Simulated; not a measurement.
Species: Bh III. Configuration: [Rn] 5f14 6d4 7s1. Method: Dirac Kohn-Sham, LDA (Slater exchange, Perdew-Wang correlation), spin-unpolarised, spherical densities, finite nucleus; open shells fill j = l - 1/2 first; Fermi nuclear charge, rms radius 5.97 fm (estimated from 0.836 A^(1/3) + 0.57 fm); computed with a radial shooting solver on a logarithmic mesh with Libxc functionals.

Unscreened Slater integrals over Kohn-Sham orbitals (eV). Large and small components are both included. Empty in this configuration: 6d5/2.

| integral | value |
|---|---|
| F0(6d3/2,6d3/2) | 12.811 |
| F2(6d3/2,6d3/2) | 6.7983 |
| F0(6d3/2,7s1/2) | 10.581 |
| G2(6d3/2,7s1/2) | 3.7291 |
| F0(6d3/2,5f7/2) | 15.996 |
| F2(6d3/2,5f7/2) | 4.8943 |
| G3(6d3/2,5f7/2) | 1.7248 |
| G5(6d3/2,5f7/2) | 1.3460 |
| F0(6d3/2,5f5/2) | 16.048 |
| F2(6d3/2,5f5/2) | 4.7719 |
| G1(6d3/2,5f5/2) | 1.9138 |
| G3(6d3/2,5f5/2) | 1.6055 |
| F0(6d3/2,6d5/2) | 12.407 |
| F2(6d3/2,6d5/2) | 6.5626 |
| G2(6d3/2,6d5/2) | 6.5352 |
| G4(6d3/2,6d5/2) | 4.3530 |
| F0(7s1/2,7s1/2) | 9.4646 |
| F0(7s1/2,5f7/2) | 11.985 |
| G3(7s1/2,5f7/2) | 0.58506 |
| F0(7s1/2,5f5/2) | 12.011 |
| G3(7s1/2,5f5/2) | 0.56195 |
| F0(7s1/2,6d5/2) | 10.387 |
| G2(7s1/2,6d5/2) | 4.0900 |
| F0(5f7/2,5f7/2) | 29.196 |
| F2(5f7/2,5f7/2) | 14.712 |
| F4(5f7/2,5f7/2) | 9.7267 |
| F6(5f7/2,5f7/2) | 7.1936 |
| F0(5f7/2,5f5/2) | 29.576 |
| F2(5f7/2,5f5/2) | 14.902 |
| F4(5f7/2,5f5/2) | 9.8552 |
| G2(5f7/2,5f5/2) | 14.864 |
| G4(5f7/2,5f5/2) | 9.8348 |
| G6(5f7/2,5f5/2) | 7.2763 |
| F0(5f7/2,6d5/2) | 15.145 |
| F2(5f7/2,6d5/2) | 4.3368 |
| F4(5f7/2,6d5/2) | 2.1368 |
| G1(5f7/2,6d5/2) | 1.6686 |
| G3(5f7/2,6d5/2) | 1.4126 |
| G5(5f7/2,6d5/2) | 1.1125 |
| F0(5f5/2,5f5/2) | 29.972 |
| F2(5f5/2,5f5/2) | 15.113 |
| F4(5f5/2,5f5/2) | 10.003 |
| F0(5f5/2,6d5/2) | 15.190 |
| F2(5f5/2,6d5/2) | 4.2221 |
| F4(5f5/2,6d5/2) | 2.0493 |
| G1(5f5/2,6d5/2) | 1.5149 |
| G3(5f5/2,6d5/2) | 1.3119 |
| G5(5f5/2,6d5/2) | 1.0409 |
| F0(6d5/2,6d5/2) | 12.045 |
| F2(6d5/2,6d5/2) | 6.3906 |
| F4(6d5/2,6d5/2) | 4.2525 |

Timing: the calculation behind this took 0.22 s on one thread (processor not recorded).
